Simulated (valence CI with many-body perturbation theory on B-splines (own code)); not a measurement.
E1 transitions of Hs CII

Level of theory: relativistic CI+MBPT: five valence electrons over a frozen Dirac-Fock core [He], a basis of 11 s, 11 p, 10 d, 8 f, 5 g, 2 h functions for each j, with the one-electron correlation potential Σ1, the two-electron term Σ2, the three-electron term Σ3, Breit, model QED; selected CI, second order for the rest, scaled by the run's own slope (own B-spline code, finite nucleus).

The last digits are not significant, and no measured levels were compared; by estimate large intervals hold to a few tenths of a per cent, small ones and those within an open d or f shell to about a per cent. Among the levels kept, up to 5000 cm⁻¹ of a level comes from second order outside the variational space, and about a tenth of that is noise between levels of different J, which matters for small intervals.

Lines 101 to 150 of 600 in falling wavelength, among levels below 2523.3 Ry, chosen from the strongest by gf and those to the six lowest levels. Wavelengths and rates use the calculated energies. Electric multipoles are in the length gauge with retardation, E1 and E2 with the static RPA response of the core. Weak lines are less certain than strong ones. Lines between different terms over intervals too small for the method are left out, as are lines whose strength nearly cancels.

Levels are named by their leading jj configuration (3d3/2^4 stands for four electrons in 3d with j = 3/2), which in mixed levels can hold well under half, so a name can repeat and another be missing. Letters in brackets count levels of one name in rising energy.

| λ vac (nm) | Upper | Lower | A (s⁻¹) | S (a.u.) with core polarisation | S without |
| --- | --- | --- | --- | --- | --- |
| 1.787 | (2s 2p1/2^2 2p3/2^2) J=1/2 | (2s^2 2p1/2 2p3/2^2) J=1/2 | 1.41e+11 | 7.97e-04 | 7.98e-04 |
| 1.782 | (2s 2p1/2^2 2p3/2 3d5/2) J=3/2 [a] | (2s 2p1/2^2 2p3/2 3p3/2) J=1/2 [a] | 4.53e+11 | 5.06e-03 | 5.06e-03 |
| 1.780 | (2s 2p1/2^2 2p3/2^2) J=3/2 | (2s^2 2p1/2 2p3/2^2) J=1/2 | 4.07e+06 | 4.54e-08 | 4.54e-08 |
| 1.774 | (2s 2p1/2 2p3/2^3) J=3/2 [b] | (2s^2 2p3/2^3) J=3/2 | 5.94e+10 | 6.54e-04 | 6.55e-04 |
| 1.773 | (2s^2 2p1/2 2p3/2 3d5/2) J=5/2 [b] | (2s^2 2p1/2 2p3/2 3p3/2) J=5/2 [b] | 2.51e+11 | 4.15e-03 | 4.15e-03 |
| 1.773 | (2s^2 2p1/2 2p3/2 3d5/2) J=7/2 [b] | (2s^2 2p1/2 2p3/2 3p3/2) J=5/2 [b] | 1.04e+12 | 2.30e-02 | 2.30e-02 |
| 1.771 | (2s 2p1/2^2 2p3/2 3d5/2) J=3/2 [b] | (2s 2p1/2^2 2p3/2 3p3/2) J=3/2 [b] | 1.85e+11 | 2.03e-03 | 2.03e-03 |
| 1.770 | (2s 2p1/2^2 2p3/2 3d5/2) J=9/2 | (2s 2p1/2^2 2p3/2 3p3/2) J=7/2 | 1.24e+12 | 3.40e-02 | 3.40e-02 |
| 1.769 | (2s 2p1/2^2 2p3/2 3d5/2) J=5/2 [b] | (2s^2 2p1/2 2p3/2 3d5/2) J=7/2 [b] | 8.92e+10 | 1.46e-03 | 1.46e-03 |
| 1.769 | (2s 2p1/2^2 2p3/2 3d5/2) J=5/2 [b] | (2s^2 2p1/2 2p3/2 3d5/2) J=5/2 [b] | 1.12e+11 | 1.84e-03 | 1.84e-03 |
| 1.768 | (2s 2p1/2 2p3/2^3) J=1/2 | (2s^2 2p3/2^3) J=3/2 | 8.00e+10 | 4.36e-04 | 4.37e-04 |
| 1.766 | (2s^2 2p1/2^2 3d5/2) J=5/2 | (2s^2 2p1/2^2 3p3/2) J=3/2 | 1.33e+12 | 2.17e-02 | 2.17e-02 |
| 1.764 | (2s^2 2p1/2 2p3/2 3d5/2) J=7/2 [a] | (2s^2 2p1/2 2p3/2 3p3/2) J=7/2 | 4.14e+10 | 8.98e-04 | 8.98e-04 |
| 1.762 | (2s^2 2p1/2 2p3/2 3d5/2) J=5/2 [b] | (2s^2 2p1/2 2p3/2 3p3/2) J=3/2 [b] | 8.72e+11 | 1.41e-02 | 1.41e-02 |
| 1.758 | (2s 2p1/2^2 2p3/2 3d5/2) J=3/2 [b] | (2s 2p1/2^2 2p3/2 3p3/2) J=1/2 [b] | 4.93e+11 | 5.29e-03 | 5.29e-03 |
| 1.756 | (2s 2p1/2^2 2p3/2 3s) J=1/2 | (2s^2 2p1/2 2p3/2 3s) J=3/2 [b] | 9.93e+10 | 5.31e-04 | 5.32e-04 |
| 1.754 | (2s 2p1/2^2 2p3/2 3p3/2) J=3/2 [b] | (2s^2 2p1/2 2p3/2 3p3/2) J=5/2 [b] | 6.72e+10 | 7.16e-04 | 7.17e-04 |
| 1.751 | (2s 2p1/2^2 2p3/2 3d5/2) J=3/2 [a] | (2s 2p1/2^2 2p3/2 3p3/2) J=5/2 [a] | 1.26e+11 | 1.34e-03 | 1.34e-03 |
| 1.751 | (2s 2p1/2^2 2p3/2 3d5/2) J=7/2 [b] | (2s 2p1/2^2 2p3/2 3p3/2) J=5/2 [b] | 1.06e+12 | 2.25e-02 | 2.25e-02 |
| 1.746 | (2s^2 2p1/2 2p3/2 3d5/2) J=7/2 [a] | (2s^2 2p1/2 2p3/2 3p3/2) J=5/2 [a] | 1.40e+12 | 2.94e-02 | 2.94e-02 |
| 1.743 | (2s 2p1/2^2 2p3/2 3p3/2) J=3/2 [b] | (2s^2 2p1/2 2p3/2 3p3/2) J=3/2 [b] | 1.17e+11 | 1.22e-03 | 1.22e-03 |
| 1.742 | (2s 2p1/2^2 2p3/2 3d3/2) J=5/2 [b] | (2s^2 2p1/2 2p3/2 3d3/2) J=7/2 | 1.05e+11 | 1.64e-03 | 1.64e-03 |
| 1.741 | (2s^2 2p1/2 2p3/2 3d5/2) J=9/2 | (2s^2 2p1/2 2p3/2 3p3/2) J=7/2 | 1.38e+12 | 3.59e-02 | 3.59e-02 |
| 1.730 | (2s 2p1/2^2 2p3/2 3d5/2) J=7/2 [b] | (2s^2 2p1/2 2p3/2 3d5/2) J=9/2 | 1.00e+11 | 2.05e-03 | 2.06e-03 |
| 1.729 | (2s 2p1/2^2 2p3/2 3d5/2) J=5/2 [a] | (2s 2p1/2^2 2p3/2 3p3/2) J=3/2 [a] | 7.79e+11 | 1.19e-02 | 1.19e-02 |
| 1.721 | (2s 2p1/2^2 2p3/2 3p3/2) J=5/2 [b] | (2s^2 2p1/2 2p3/2 3p3/2) J=7/2 | 4.43e+10 | 6.69e-04 | 6.71e-04 |
| 1.721 | (2s 2p1/2^2 2p3/2 3p3/2) J=5/2 [b] | (2s^2 2p1/2 2p3/2 3p3/2) J=3/2 [a] | 3.84e+10 | 5.79e-04 | 5.79e-04 |
| 1.718 | (2s 2p1/2^2 2p3/2 3d3/2) J=3/2 [b] | (2s^2 2p1/2 2p3/2 3d3/2) J=5/2 [a] | 7.31e+10 | 7.31e-04 | 7.32e-04 |
| 1.715 | (2s^2 2p1/2 2p3/2 3d5/2) J=3/2 [a] | (2s^2 2p1/2 2p3/2 3p3/2) J=3/2 [a] | 4.95e+10 | 4.94e-04 | 4.94e-04 |
| 1.714 | (2s^2 2p1/2 2p3/2 3d5/2) J=3/2 [b] | (2s^2 2p1/2 2p3/2 3p3/2) J=5/2 [b] | 1.44e+11 | 1.44e-03 | 1.44e-03 |
| 1.709 | (2s^2 2p1/2 2p3/2 3d5/2) J=3/2 [a] | (2s^2 2p1/2 2p3/2 3p3/2) J=1/2 [a] | 7.02e+11 | 6.92e-03 | 6.92e-03 |
| 1.708 | (2s 2p1/2^2 2p3/2 3d5/2) J=7/2 [b] | (2s^2 2p1/2 2p3/2 3d5/2) J=7/2 [a] | 3.00e+10 | 5.90e-04 | 5.91e-04 |
| 1.708 | (2s 2p1/2^2 2p3/2 3d5/2) J=1/2 | (2s 2p1/2^2 2p3/2 3p3/2) J=1/2 [a] | 1.08e+12 | 5.33e-03 | 5.33e-03 |
| 1.705 | (2s^2 2p1/2 2p3/2 3d5/2) J=5/2 [a] | (2s^2 2p1/2 2p3/2 3p3/2) J=7/2 | 2.82e+10 | 4.14e-04 | 4.14e-04 |
| 1.705 | (2s^2 2p1/2 2p3/2 3d5/2) J=5/2 [a] | (2s^2 2p1/2 2p3/2 3p3/2) J=3/2 [a] | 9.10e+11 | 1.33e-02 | 1.33e-02 |
| 1.704 | (2s^2 2p1/2 2p3/2 3d5/2) J=3/2 [b] | (2s^2 2p1/2 2p3/2 3p3/2) J=3/2 [b] | 3.82e+10 | 3.73e-04 | 3.73e-04 |
| 1.700 | (2s 2p1/2^2 2p3/2 3p1/2) J=3/2 [b] | (2s^2 2p1/2 2p3/2 3p1/2) J=5/2 | 1.38e+11 | 1.34e-03 | 1.34e-03 |
| 1.699 | (2s 2p1/2^2 2p3/2 3d5/2) J=5/2 [b] | (2s^2 2p1/2 2p3/2 3d5/2) J=3/2 [a] | 4.35e+10 | 6.32e-04 | 6.31e-04 |
| 1.694 | (2s 2p1/2^2 2p3/2 3d5/2) J=5/2 [b] | (2s 2p1/2^2 2p3/2 3p3/2) J=5/2 [b] | 1.22e+11 | 1.76e-03 | 1.76e-03 |
| 1.693 | (2s 2p1/2^2 2p3/2 3d5/2) J=3/2 [b] | (2s^2 2p1/2 2p3/2 3d5/2) J=5/2 [a] | 4.59e+10 | 4.40e-04 | 4.41e-04 |
| 1.688 | (2s^2 2p1/2 2p3/2 3d5/2) J=5/2 [a] | (2s^2 2p1/2 2p3/2 3p3/2) J=5/2 [a] | 5.30e+10 | 7.56e-04 | 7.56e-04 |
| 1.680 | (2s 2p1/2^2 2p3/2 3d5/2) J=3/2 [a] | (2s 2p1/2^2 2p3/2 3p3/2) J=3/2 [a] | 8.26e+11 | 7.73e-03 | 7.73e-03 |
| 1.676 | (2s 2p1/2^2 2p3/2 3d5/2) J=5/2 [a] | (2s 2p1/2^2 2p3/2 3p3/2) J=7/2 | 4.63e+10 | 6.46e-04 | 6.46e-04 |
| 1.674 | (2s^2 2p1/2 2p3/2 3d5/2) J=1/2 | (2s^2 2p1/2 2p3/2 3p3/2) J=3/2 [b] | 8.93e+10 | 4.14e-04 | 4.14e-04 |
| 1.666 | (2s 2p1/2^2 2p3/2 3d5/2) J=7/2 [a] | (2s 2p1/2^2 2p3/2 3p3/2) J=7/2 | 3.44e+11 | 6.29e-03 | 6.29e-03 |
| 1.665 | (2s 2p1/2^2 2p3/2 3s) J=3/2 [b] | (2s^2 2p1/2 2p3/2 3s) J=5/2 | 9.54e+10 | 8.70e-04 | 8.72e-04 |
| 1.650 | (2s^2 2p1/2 2p3/2 3d5/2) J=5/2 [b] | (2s^2 2p1/2 2p3/2 3p3/2) J=7/2 | 7.51e+10 | 9.99e-04 | 1.00e-03 |
| 1.650 | (2s^2 2p1/2 2p3/2 3d5/2) J=7/2 [b] | (2s^2 2p1/2 2p3/2 3p3/2) J=7/2 | 3.26e+11 | 5.78e-03 | 5.78e-03 |
| 1.637 | (2s 2p1/2^2 2p3/2 3p3/2) J=1/2 [b] | (2s^2 2p1/2 2p3/2 3p3/2) J=1/2 [a] | 8.85e+10 | 3.84e-04 | 3.83e-04 |
| 1.634 | (2s^2 2p1/2 2p3/2 3d5/2) J=5/2 [b] | (2s^2 2p1/2 2p3/2 3p3/2) J=5/2 [a] | 2.51e+11 | 3.25e-03 | 3.25e-03 |

The calculation behind this needed 81 s of wall time on one thread of Arm Neoverse V1. The host was shared with other jobs.
